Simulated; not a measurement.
Values are calculated unless marked as measured or tabulated.
All-electron atom: Sb2+ in [Kr] 4d10 5s2 5p1 (the NIST ground configuration). Code: a radial shooting solver on a logarithmic mesh with Libxc functionals. Model: Dirac Kohn-Sham, BP86, spin-unpolarised, spherical densities, finite nucleus; open shells fill j = l - 1/2 first; Fermi nuclear charge, rms radius 4.6802 fm.

Spin-orbit splittings of the eigenvalues, e(l+1/2) - e(l-1/2), with zeta = 2 splitting/(2l+1) and mean radii in bohr:

shell  occ.  splitting (eV)  zeta (eV)  <r> j=l-1/2  <r> j=l+1/2
2p        6           251.9      168.0       0.1032       0.1087
3p        6           46.48      30.99       0.3208       0.3321
3d       10           9.658      3.863       0.3033       0.3069
4p        6           8.608      5.739       0.8321       0.8612
4d       10           1.251     0.5005        1.018        1.031
5p        1          0.8821     0.5880        2.431        2.512
5d        0         0.07844    0.03138        3.759        3.791

The run behind this took 0.16 s of wall time on one thread (processor not recorded).
